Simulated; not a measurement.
Consider the redistribution: `B[O][AlH][NH2]` + `SC[SiH]1CN1` → `B[O][AlH][CH2]S` + `N[SiH]1CN1`.

Calculated with an electronic-structure code (gas phase, PBE0-D4/def2-TZVP geometries, no zero-point term in ΔE). CBS: MP2 limit from def2 TZ/QZ plus the TZ coupled-cluster correction, frozen cores. Functionals use def2-TZVPP. One conformer a species, not always the lowest.

| level | ΔE (kJ/mol) |
| --- | --- |
| ωB97X-V | 36.0 |
| MP2/def2-QZVPP | 40.6 |

(1) What does CCSD(T)/CBS give? (Best estimate.)

Largest T1 diagnostic among the species: 0.013.

Results:

(1) Computed: +38.8 kJ/mol. The listed levels differ from it by -2.8, 1.8 kJ/mol.

In def2-TZVPP, CCSD(T) changes the Hartree–Fock value by +12.8 kJ/mol (the triples alone add +2.5 kJ/mol) and MP2 changes it by +13.9 kJ/mol.

CCSD(T)/CBS has its own doubt, a few kJ/mol and more with outer-core shells, so smaller differences from it don't rank the levels.

Wall times of runs on species here: PBE0-D4/def2-TZVP vibrational analysis (2 runs), 80 s to 1.9 min each. They ran on 2 threads of Arm Neoverse V1 or Intel Xeon 6975P-C. Shared hosts; development build.
